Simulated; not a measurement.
The numbers below are computed, except where a source is named.
Pa57+, 34 electrons, occupied as [Ar] 3d10 4s2 4p4.

Code: a radial shooting solver on a logarithmic mesh with Libxc functionals. Model: scalar-relativistic Kohn-Sham, LB94 model potential, spin-polarised, spherical densities, finite nucleus; open shells are filled with parallel spins first (spin-orbit coupling, left out, can overturn this in heavy ions); Fermi nuclear charge, rms radius 5.6995 fm.

Energy parts (eV):
| part | energy |
|---|---|
| kinetic | 795097.02 |
| electron-nucleus | -1571350.69 |
| Hartree | 116162.13 |
(The LB94 potential has no energy functional, so no total or exchange-correlation energy is given.)

Orbitals (lengths in bohr, moments of r in powers of bohr; r(90%) holds 90 % of the orbital's charge):
| orbital | occ. | eigenvalue (eV) | <r^2> | <1/r> | r(90%) |
|---|---|---|---|---|---|
| 1s up | 1 | -116539.7 | 0.0002693 | 120.4 | 0.0256 |
| 1s down | 1 | -116539.4 | 0.0002693 | 120.4 | 0.0256 |
| 2s up | 1 | -24385.23 | 0.004015 | 28.41 | 0.0907 |
| 2s down | 1 | -24383.45 | 0.004016 | 28.41 | 0.0907 |
| 2p up | 3 | -20899.50 | 0.003563 | 23.89 | 0.0882 |
| 2p down | 3 | -20897.00 | 0.003563 | 23.89 | 0.0882 |
| 3s up | 1 | -8452.094 | 0.02505 | 10.63 | 0.217 |
| 3s down | 1 | -8450.910 | 0.02507 | 10.63 | 0.217 |
| 3p up | 3 | -7472.321 | 0.02643 | 9.374 | 0.225 |
| 3p down | 3 | -7471.420 | 0.02645 | 9.369 | 0.225 |
| 3d up | 5 | -6636.777 | 0.02169 | 8.715 | 0.210 |
| 3d down | 5 | -6635.934 | 0.02171 | 8.713 | 0.210 |
| 4s up | 1 | -4091.429 | 0.09749 | 5.184 | 0.416 |
| 4s down | 1 | -4088.157 | 0.09720 | 5.200 | 0.416 |
| 4p up | 3 | -3726.090 | 0.1066 | 4.700 | 0.437 |
| 4p down | 1 | -3721.834 | 0.1063 | 4.714 | 0.437 |

The highest occupied level is 4p down at -3721.8 eV. Summed over all electrons, <r^2> = 1.076 bohr^2, which gives a Langevin (diamagnetic) susceptibility term of -0.853 x 10^-6 cm^3/mol. For comparison, the ionisation energy in NIST's Atomic Spectra Database is 3637 eV (theoretical). In exact Kohn-Sham theory the highest level is minus the ionisation energy, but local and semilocal functionals leave it too shallow, through self-interaction and a potential that decays too fast; potentials with the right tail come closer. The spin density at the nucleus is -112.7 e/bohr^3 (1s -76.0, 2s 84.3, 3s 98.8, 4s -219.9).

Time and hardware: the run behind this needed 0.17 s (wall time) on one thread (processor not recorded).
